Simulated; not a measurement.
`C[C](=O)[GaH][SiH3]`. The species carries charge 0 and has multiplicity 1. The structure was optimised at the PBE0-D4/def2-TZVP level. It is one conformer, not always the lowest.

```xyz
12

C     2.213    0.763    0.552
C     0.851    0.934   -0.028
O     0.204    1.960    0.104
Ga   -0.450   -0.125   -1.106
Si   -2.230   -1.232    0.074
H     2.531    1.659    1.090
H     2.209   -0.102    1.223
H     2.918    0.531   -0.252
H    -0.406    0.116   -2.656
H    -2.197   -0.922    1.529
H    -3.575   -0.874   -0.454
H    -2.067   -2.707   -0.078
```

Q: What is the dipole moment at ωB97M-V/def2-TZVPP? (Estimate.)

A: The calculation gave: 2.62 D, with components (1.95, -1.75, 0.09) D in this frame, pointing from negative to positive charge.

Q: And with PBE, r2SCAN, B3LYP? (Estimate.)

A: The calculation gave: PBE 2.51 D, r2SCAN 2.58 D, B3LYP 2.61 D.

Q: Give the Mulliken charges with ωB97M-V, PBE, B3LYP in def2-TZVPP. (Estimate.)

A: the program gave:
| atom | ωB97M-V | PBE | B3LYP |
| --- | --- | --- | --- |
| C1 | -0.24 | -0.18 | -0.19 |
| C2 | 0.12 | 0.12 | 0.15 |
| O3 | -0.30 | -0.23 | -0.29 |
| Ga4 | 0.18 | 0.14 | 0.17 |
| Si5 | -0.02 | 0.02 | 0.09 |
| H6 | 0.11 | 0.09 | 0.09 |
| H7 | 0.11 | 0.10 | 0.09 |
| H8 | 0.11 | 0.10 | 0.09 |
| H9 | -0.02 | -0.04 | -0.05 |
| H10 | -0.01 | -0.04 | -0.05 |
| H11 | -0.01 | -0.04 | -0.05 |
| H12 | -0.02 | -0.04 | -0.06 |

B3LYP here is the variant with VWN-RPA as its local correlation; programs differ in this.

Wall times of runs on this molecule (12 atoms): PBE0-D4/def2-TZVPP single point, 4.4 s; B97M-V/def2-TZVPP single point, 13 s; wB97M-V/def2-TZVPP single point, 16 s; PBE0-D4/def2-TZVP relaxation, 2.1 min; PBE0-D4/def2-TZVP vibrational analysis, 4 min. They ran on 4 threads of Arm Neoverse V2. The hosts were shared, and the program was a development build.
